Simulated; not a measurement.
Consider the substitution at a C–C bond: `c1ccc(C2CC2)cc1` + dimethylamine → `CN(C)c1ccccc1` + `C1CC1`.

Calculated with an electronic-structure code (gas phase, PBE0-D4/def2-TZVP geometries, no zero-point term in ΔE). CBS: MP2 limit from def2 TZ/QZ plus the TZ coupled-cluster correction, frozen cores. DFT in def2-TZVPP. Each species was taken in one conformer, which may not be the lowest.

```csv
level,ΔE (kJ/mol)
LDA (SPW92),-6.9
revPBE-D4,5.4
B2PLYP,12.3
BLYP,9.7
PBE0,9.3
LC-ωPBE,9.7
HF/def2-TZVPP,22.1
CCSD/def2-TZVPP,17.4
```

Problem. What does CCSD(T)/CBS give? (Estimate.)

Solution. The program gave: +16.8 kJ/mol. The listed levels differ from it by -23.7, -11.4, -4.5, -7.1, -7.5, -7.1, 5.3, 0.6 kJ/mol.

Largest T1 diagnostic among the species: 0.011.

In def2-TZVPP, CCSD(T) changes the Hartree–Fock value by −6.5 kJ/mol (the triples alone add −1.7 kJ/mol) and MP2 changes it by −6.3 kJ/mol. From BLYP to BHLYP (50 % exact exchange), in def2-TZVPP and without D4, ΔE moves by +3.6 kJ/mol.

CCSD(T)/CBS has its own doubt, a few kJ/mol and more with outer-core shells, so smaller differences from it don't rank the levels.

Wall-clock times of runs on species here: PBE0-D4/def2-TZVP vibrational analysis (2 runs), 67 to 75 s each. They ran on 2 threads (processor not recorded). Development build of the program.
